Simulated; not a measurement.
(MeBe-mu-OMe)2 (C₄H₁₂Be₂O₂). Total charge 0; singlet. Geometry PBE-D4/def2-SVP, basis def2-TZVP.

```xyz
20

Be   -0.0280   -0.8503   -0.7723
Be    0.0279    0.8643    0.7606
C    -0.0864   -2.1431   -1.8776
C     2.4768    0.3402   -0.4687
C     0.1010    2.0946    1.9341
C    -2.4904   -0.2873    0.4091
O     1.1015    0.1495   -0.2094
O    -1.1050   -0.1265    0.1856
H    -0.4855   -3.0744   -1.4143
H    -0.7571   -1.9300   -2.7411
H     0.9029   -2.4090   -2.3101
H     3.0143    0.5985    0.4675
H     2.9187   -0.5874   -0.8878
H     2.6337    1.1635   -1.1995
H     0.5724    1.7336    2.8778
H    -0.8946    2.4966    2.2233
H     0.7127    2.9663    1.6100
H    -3.0795    0.4201   -0.2145
H    -2.7343   -0.0981    1.4753
H    -2.8011   -1.3210    0.1518
```

```
run  HOMO (eV)  LUMO (eV)
  A      -6.15      -0.59
  B      -7.51       0.04
  C      -7.28      -0.21
  D      -6.43      -0.01
```

B3LYP takes the VWN-RPA correlation. Another isomer (singlet) lies 0.59 eV lower at PBE0-D4/def2-TZVP; other spin states weren't run for this one.

Q: The runs used B3LYP, PBE, PBE0, r2SCAN. Estimate which is which.

A: A PBE (0 % exact exchange); B PBE0 (25 % exact exchange); C B3LYP (20 % exact exchange); D r2SCAN (0 % exact exchange). Exact exchange lowers occupied and raises empty levels; among semilocal functionals meta-GGAs tend to open the gap a little, and such runs are hard to tell apart. The gap grows from 5.56 eV (PBE) to 7.55 eV (PBE0).

Timing: 4 timed runs behind this (inputs of 20 atoms) took 4.8 to 7.5 s of wall time each, on 4 threads of Arm Neoverse V1. Of these: PBE-D4/def2-TZVP single point, 4.8 s; PBE0-D4/def2-TZVP single point, 6.5 s. Launch command: `dft run in.yaml --threads 4 --pin off --events-out ev --progress --plain --max-ram 4787MiB`. This isn't a like-for-like benchmark. The hosts were shared with other jobs. The program was a development build.
